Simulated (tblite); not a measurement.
Input of a run (GFN2-xTB geometry optimisation, gas phase (tblite 0.8.0)), started from a force field or distance geometry:
```
{"job": {"kind": "relax", "xc": "GFN2-xTB", "basis": "xTB"}, "charge": 0, "multiplicity": 2}
N     -1.682500     2.179100     0.414100
C     -1.005700     1.284900     0.206100
Si     0.095100    -0.129300    -0.122600
N     -0.639800    -1.633500     0.409600
O      1.542100     0.134500     0.756300
H      0.457300    -0.102900    -1.548500
H     -1.026400    -2.229000    -0.344300
H      2.269000     0.505600     0.204600
```

Output (eV, eV/Å):
```
step      E/eV     max force
  0    -413.95747    3.397
  1    -414.17655    1.966
  2    -414.04200    5.752
  3    -414.25086    0.378
  4    -414.25641    0.287
  5    -414.26889    0.630
  6    -414.28359    0.637
  7    -414.30344    0.740
  8    -414.32583    0.503
  9    -414.33756    0.368
 10    -414.34419    0.279
 11    -414.34968    0.262
 12    -414.35474    0.322
 13    -414.35949    0.259
 14    -414.36320    0.213
 15    -414.36651    0.191
 16    -414.36943    0.155
 17    -414.37155    0.120
 18    -414.37317    0.118
 19    -414.37509    0.146
 20    -414.37761    0.154
 21    -414.38097    0.171
 22    -414.38246    0.121
 23    -414.38406    0.168
 24    -414.38513    0.109
 25    -414.38730    0.132
 26    -414.38793    0.128
 27    -414.38879    0.096
 28    -414.38918    0.074
 29    -414.38998    0.074
 30    -414.39050    0.076
 31    -414.39077    0.076
 32    -414.39102    0.075
 33    -414.39145    0.075
 34    -414.39202    0.085
 35    -414.39255    0.103
 36    -414.39297    0.068
 37    -414.39316    0.038
 38    -414.39331    0.046
 39    -414.39361    0.069
 40    -414.39392    0.096
 41    -414.39412    0.046
 42    -414.39419    0.026
 43    -414.39424    0.027
 44    -414.39431    0.052
 45    -414.39446    0.093
 46    -414.39465    0.098
 47    -414.39481    0.067
 48    -414.39488    0.026
 49    -414.39492    0.023
 50    -414.39496    0.045
 51    -414.39506    0.066
 52    -414.39528    0.101
 53    -414.39565    0.137
 54    -414.39631    0.156
 55    -414.39665    0.129
 56    -414.39729    0.106
 57    -414.39763    0.086
 58    -414.39797    0.113
 59    -414.39849    0.102
 60    -414.39926    0.111
 61    -414.39958    0.062
 62    -414.39994    0.070
 63    -414.40023    0.078
 64    -414.40034    0.069
 65    -414.40065    0.083
 66    -414.40094    0.057
 67    -414.40082    0.272
 68    -414.40152    0.047
 69    -414.40174    0.029
 70    -414.40094    0.321
 71    -414.40193    0.030
 72    -414.40203    0.018
 73    -414.40074    0.378
 74    -414.40214    0.017
 75    -414.40221    0.015
 76    -414.40163    0.286
 77    -414.40232    0.013
 78    -414.40238    0.010
```

Summarise the run.

The energy falls by 0.445 eV over 78 L-BFGS steps, the largest force on an atom goes from 3.40 to 0.010 eV/Å, and the atoms move by 0.298 Å rms after alignment. The bond that changes most is Si3–O5 (ends: silicon bonded to C, N, O and H; oxygen bonded to Si and H), which shortens by 0.097 Å. Bonds longer at the end by more than 0.005 Å: 1 of 7; shorter: 5. Among the angles that change most is N4–Si3–H6, from 114.3° to 125.7°. Among the dihedrals that turn most is N4–Si3–O5–H8, from 141° to -157°. The energy rose by more than 1e-5 eV at steps 2, 67, 70, 73 and 76. The first step brought 49 % of the lowering.

What are the final bond lengths?

N1≡C2 1.140 Å, C2–Si3 1.910 Å, Si3–N4 1.667 Å, Si3–O5 1.616 Å, Si3–H6 1.464 Å, N4–H7 1.006 Å, O5–H8 0.952 Å. Numbering counts from 1 in the input's order; the species is `N#C[Si@H]([NH])O` [radical].

Its GFN2-xTB frequencies are all real (lowest 86 cm⁻¹). 2 starts were optimised and ended at 0.00 and 0.26 kcal/mol (GFN2-xTB); the lowest of these is shown.

One conformer stands for the species.

These are computed values.

Wall-clock times with 8 atoms in the input: GFN2-xTB harmonic vibrations run, 0.12 s; GFN2-xTB geometry optimisation, 0.26 s. They ran on one thread of Arm Neoverse V2. The times give a sense of scale, and aren't a controlled comparison. The hosts were shared, so the times are rough.
